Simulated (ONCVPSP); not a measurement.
# Pseudopotential generation for molybdenum: ONCV, PBE, scalar-relativistic.

ONCVPSP 4.0.1 input, shortened (lines: element, Z, core and valence counts, functional; n l f; lmax; l rc ep ncon nbas qcut; lloc lpopt rc5 dvloc0; l nproj debl; icmod fcfact rcfact), PBE, scalar-relativistic:

```
  Mo 42.00    7    2        4      upf
    1    0    2.00
    2    0    2.00
    2    1    6.00
    3    0    2.00
    3    1    6.00
    3    2   10.00
    4    0    2.00
    4    1    6.00
    4    2    5.00
    2
    0    2.75    0.33    5    9    2.70
    1    1.55    0.00    4    9    7.10
    2    2.70    0.00    3    7    4.70
    4    4    1.50    1.00
    0    2    1.40
    1    2    3.10
    2    2    1.60
    3    3.50    1.10
```

All-electron outer shells of the reference configuration (PBE, scalar-relativistic, ld1.x):

```json
{"shell": "4p", "level (eV)": "-45.29", "outermost node (bohr)": "0.52", "outermost maximum (bohr)": "1.08"}
{"shell": "4d", "level (eV)": "-10.41", "outermost node (bohr)": "0.53", "outermost maximum (bohr)": "1.38"}
```

(1) Does the generator finish with these settings?

## Answers

(1) No. ONCVPSP 4.0.1 stopped with "ERROR pspot: first pseudo wave function has node, program will stop": the optimised pseudo-wave of the first projector has a node, so the radial equation cannot be inverted for a potential. It happened in the s channel.

The ONCVPSP run behind this lasted 0.55 s of wall time on one thread (processor not recorded).
